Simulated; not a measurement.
Ideal-gas functions of `B[SiH]1BO1` at 600 K and 1 bar, from a frequency run at PBE0-D4/def2-TZVP.

Molar mass 69.74 g/mol, point group C1 (symmetry number 1), electronic degeneracy 1, moments of inertia 33.552, 114.797, 121.018 u Å². Harmonic wavenumbers (cm⁻¹, unscaled): 135, 195, 312, 533, 568, 601, 655, 673, 741, 790, 884, 939, 1150, 1373, 2239, 2592, 2684, 2693.

Use S(trans) = R[1.5 ln M + 2.5 ln T − 1.1517]; rotational temperatures θ = 24.2544 K / I; S(rot) = R[ln(√π/σ · √(T³/θAθBθC)) + 1.5]; for each mode x = 1.438777 ν̃/T, S = R[x/(eˣ − 1) − ln(1 − e⁻ˣ)] and H = RT x/(eˣ − 1); 1 cm⁻¹ = 0.0119627 kJ/mol; R = 8.31446 J/(mol·K).

By hand: the entropy, in J/(mol·K).

Translation 176.3. Rotation: θ = 0.7229, 0.2113, 0.2004 K, giving 111.5. Vibration, mode by mode: 17.73, 14.71, 10.92, 6.82, 6.36, 5.96, 5.37, 5.18, 4.55, 4.14, 3.47, 3.13, 2.10, 1.37, 0.25, 0.12, 0.10, 0.10, in all 92.4. Electronic 0.0. Sum 380.2 J/(mol·K).

By hand: H − E and G − E in kJ/mol, counted from the electronic energy.

Zero-point energy ½ × 19757 × 0.0119627 = 118.2; thermal vibration 30.7; translation, rotation and pV give 4 RT = 20.0. H − E = 168.9 kJ/mol, and G − E = 168.9 − 600 × 380.2/1000 = -59.2 kJ/mol.

Vibration gives 24 % of the entropy, 17.7 J/(mol·K) of it from the mode under 150 cm⁻¹: soft modes count most, and the harmonic formula is weakest for them. The sum counts one conformer and one mirror image; others add a mixing term.

Wall-clock times of runs on this molecule (8 atoms): PBE0-D4/def2-TZVP relaxation, 31 s; PBE0-D4/def2-TZVP vibrational analysis, 89 s. They ran on 2 threads of Arm Neoverse V1. The hosts were shared with other jobs. The program was a development build.
